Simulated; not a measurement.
All-electron atom: Pa+ in [Rn] 5f2.5 7s1.5 (fractional occupations, a model configuration).

All-electron calculation, non-relativistic Kohn-Sham, PBEsol, spin-polarised, spherical densities, point nucleus; open shells are filled with parallel spins first (spin-orbit coupling, left out, can overturn this in heavy ions); relativity is left out, which matters for an element this heavy. Program: a radial shooting solver on a logarithmic mesh with Libxc functionals.

Energy parts (eV):
| part | energy |
|---|---|
| total | -680445.34 |
| kinetic | 680293.88 |
| electron-nucleus | -1614006.45 |
| Hartree | 264756.88 |
| exchange-correlation | -11489.65 |

Orbitals (lengths in bohr, moments of r in powers of bohr):
orbital	occ.	eigenvalue (eV)	<r^2>
1s up	1	-98170.68	0.0003690
1s down	1	-98170.68	0.0003690
2s up	1	-16984.45	0.005673
2s down	1	-16984.43	0.005673
2p up	3	-16426.42	0.004166
2p down	3	-16426.41	0.004166
3s up	1	-4262.411	0.03426
3s down	1	-4262.127	0.03426
3p up	3	-3990.011	0.03127
3p down	3	-3989.751	0.03127
3d up	5	-3480.716	0.02369
3d down	5	-3480.524	0.02368
4s up	1	-1067.563	0.1549
4s down	1	-1067.437	0.1549
4p up	3	-942.5363	0.1557
4p down	3	-942.4036	0.1557
4d up	5	-709.5631	0.1553
4d down	5	-709.4071	0.1552
4f up	7	-387.4616	0.1482
4f down	7	-387.2254	0.1482
5s up	1	-234.8673	0.6651
5s down	1	-233.7686	0.6633
5p up	3	-187.1502	0.7298
5p down	3	-185.9655	0.7275
5d up	5	-104.2921	0.9279
5d down	5	-102.9258	0.9247
5f up	2.5	-13.8823	2.348
5f down	0	-12.4585	2.434
6s up	1	-40.7034	3.316
6s down	1	-39.5164	3.361
6p up	3	-27.5046	4.221
6p down	3	-26.5162	4.294
7s up	1	-8.2793	20.56
7s down	0.5	-7.7815	21.16

The highest occupied level is 7s down at -7.781 eV. The configuration is held as typed, so some empty levels lie below it. Summed over all electrons, <r^2> = 89.60 bohr^2, which gives a Langevin (diamagnetic) susceptibility term of -71 x 10^-6 cm^3/mol. Virial ratio -V/T = 2.00022. The spin density at the nucleus is 5.196 e/bohr^3 (1s 0.013, 2s -0.100, 3s -0.273, 4s 0.089, 5s -1.702, 6s 1.791, 7s 5.378). The density falls to 0.001 e/bohr^3 at r = 5.13 bohr.

The run behind this took 0.35 s (wall time) on one thread (processor not recorded).
